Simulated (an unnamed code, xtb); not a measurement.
## Isomers of C3H9Si in order of energy

12 gas-phase structures of C3H9Si, found in a search over its isomers (lower ones may exist). Each was relaxed with GFN2-xTB; where two conformers were screened, the lower at r2SCAN-D4/def2-SVP is listed:

A. `C[CH][SiH2]C`, a doublet
B. `CC[CH][SiH3]`, a doublet
C. `[CH2]CC[SiH3]`, a doublet
D. `[CH2][C@H](C)[SiH3]`, a doublet
E. `C[C](C)[SiH3]`, a doublet
F. `CC[SiH]C`, a doublet
G. `C[Si](C)C`, a doublet
H. `CC(C)[SiH2]`, a doublet
I. `CCC[SiH2]`, a doublet
J. `[CH2][SiH2]CC`, a doublet
K. `C[CH]C[SiH3]`, a doublet
L. `[CH2]C[SiH2]C`, a doublet

Question: Which do you expect lowest at r2SCAN-D4/def2-SVP, and how would the others follow?

Answer: Calculated order at r2SCAN-D4/def2-SVP: G (0.0), F (46.6), A (70.2), I (80.1), L (82.4), H (84.7), E (91.8), J (94.0), K (105.0), B (109.3), D (125.8), C (131.0) kJ/mol. Less than 1 kcal/mol parts I and L; L and H; E and J, so the order within those pairs means little.

Energies above the lowest of each column, in kJ/mol; the last columns are at PBE0-D3(BJ)/def2-SVP geometries and were run for some of them only (a dash: not run or not comparable):

| structure | GFN2-xTB | HF/STO-3G | r2SCAN-D4/def2-SVP | PBE0-D3(BJ)/def2-SVP | CCSD(T)/def2-SVP + ΔMP2/def2-TZVPP |
| --- | --- | --- | --- | --- | --- |
| G | 35.0 | 0.0 | 0.0 | 0.0 | 0.0 |
| F | 23.0 | 52.6 | 46.6 | 42.9 | 48.3 |
| A | 54.4 | 46.7 | 70.2 | 74.8 | – |
| I | 0.0 | 94.5 | 80.1 | 74.1 | – |
| L | 74.9 | 69.3 | 82.4 | 84.2 | – |
| H | 1.5 | 102.0 | 84.7 | – | – |
| E | 9.4 | 78.6 | 91.8 | – | – |
| J | 82.4 | 62.3 | 94.0 | – | – |
| K | 33.1 | 96.4 | 105.0 | – | – |
| B | 31.5 | 87.7 | 109.3 | – | – |
| D | 50.8 | 125.2 | 125.8 | – | – |
| C | 70.7 | 110.6 | 131.0 | – | – |

CCSD(T)/def2-SVP + ΔMP2/def2-TZVPP puts G lowest of those it was run on; GFN2-xTB picks I. Flexible structures stand in one conformer each, not always the lowest. Frequencies (PBE0-D3(BJ)/def2-SVP) were run for F, G alone. The ΔMP2 step shifts differences by up to 12.6 kJ/mol, which makes them less sure. Open shells are spin-unrestricted. ΔMP2 is the change of the MP2 energy from the smaller to the larger basis.

Over these structures GFN2-xTB departs from r2SCAN-D4/def2-SVP by 34.6 kJ/mol on average once a common shift is removed. The r2SCAN-D4/def2-SVP energy: about 2.8 s on a shared host (unnamed code).

Hardware used for the timed runs behind this: 2 threads of Arm Neoverse V2. The machines were shared with other jobs. The unnamed code was a development build.
